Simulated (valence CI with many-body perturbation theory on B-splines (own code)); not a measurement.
Ra⁶⁶⁺: calculated level list

Calculated by configuration interaction combined with many-body perturbation theory (CI+MBPT): four valence electrons over a frozen Dirac-Fock core [Ar], radial functions for each j: 7 s, 7 p, 8 d, 6 f, 4 g, 1 h, with the one-electron correlation potential Σ1 (screened to all orders), the two-electron term Σ2, the three-electron term Σ3, Breit, model QED; selected single and double excitations, second order for the rest, scaled by the run's own slope (own B-spline code, finite nucleus).

No measured spectrum was set against this ion. As an estimate, large intervals hold to a few tenths of a per cent, small ones and those within an open d or f shell to about a per cent. The list stops below the first excitations out of the core. Only levels of the ground parity were solved; by the run's estimate the other parity begins above the list, which can be wrong where configurations are misplaced.

Levels 1 to 5 of 5, with energies above the lowest level, (3d3/2^4) J=0. "Leading %" is the weight of the configuration and term that name the level; weights of strongly mixed levels are sums over their largest components and can fall short, so below about 35 % the name and the second component can differ from the true leading terms, or belong to a minority configuration. In the jj column 3d3/2^4 stands for four electrons in 3d with j = 3/2.

```csv
No.,Configuration,Term,J,E (eV),Leading %,Leading jj,g,Second component
1,3d4,3P,0,0.00,62,3d3/2^4 (100 %),,22 % 3d4 5D
2,3d4,5D,1,154.10,53,3d3/2^3 3d5/2 (100 %),1.485,47 % 3d4 3P
3,3d4,3F,4,167.83,27,3d3/2^3 3d5/2 (100 %),1.043,27 % 3d4 1G
4,3d4,5D,2,173.91,24,3d3/2^3 3d5/2 (99 %),1.162,21 % 3d4 1D
5,3d4,3F,3,177.62,32,3d3/2^3 3d5/2 (99 %),1.083,20 % 3d4 3G
```

The ionisation energy to 3d3 2D_3/2 of the next ion comes out as 7725.3 eV (NIST: 7720 ± 40 eV (theoretical)). All 5 levels together are meant to be complete up to 305.04 eV.

Time and hardware: the calculation behind this took 20 s of wall time on one thread of Arm Neoverse V2. The host was shared, so the time is rough.
